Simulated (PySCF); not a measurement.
Input for PySCF:
```python
from pyscf import gto, scf
from pyscf.geomopt import geometric_solver

mol = gto.Mole()
mol.atom = '''
    O    -0.550704    1.372945    0.314506
    S    -0.074136   -0.149825   -0.019833
    O    -0.613385   -0.468415   -1.286803
    O    -0.287801   -0.890655    1.127288
    O     1.455940    0.134308   -0.173760
    H    -0.785463    1.751250   -0.485206
    H     1.904377   -0.066242    0.645248
'''
mol.basis = 'sto-3g'
mol.charge = 0
mol.spin = 0
mol.verbose = 3
mol.build()

def method(m):
    mf = scf.RHF(m)
    return mf

conv, mol_eq = geometric_solver.kernel(method(mol), maxsteps=100)
print('optimisation converged:', conv)
print(mol_eq.tostring(format='xyz'))
mf = method(mol_eq)
mf.kernel()
```

Task: What HOMO energy does HF/STO-3G (PySCF) give?

Result: -8.49 eV

Task: Predict the total energy at the end of the optimisation from HF/STO-3G.

Result: -689.3605 Eh

Task: What is the computed nuclear repulsion energy (HF/STO-3G)?

Result: 255.3695 Eh

Task: Predict the Mulliken (on the basis functions themselves) charges in atom order from HF/STO-3G.

Result: O1 -0.30, S2 0.81, O3 -0.32, O4 -0.32, O5 -0.30, H6 0.22, H7 0.22

Task: Give the number of basis functions at the level HF/STO-3G.

Result: 31

Task: Estimate the dipole moment that HF/STO-3G returns for this input.

Result: 1.43 D
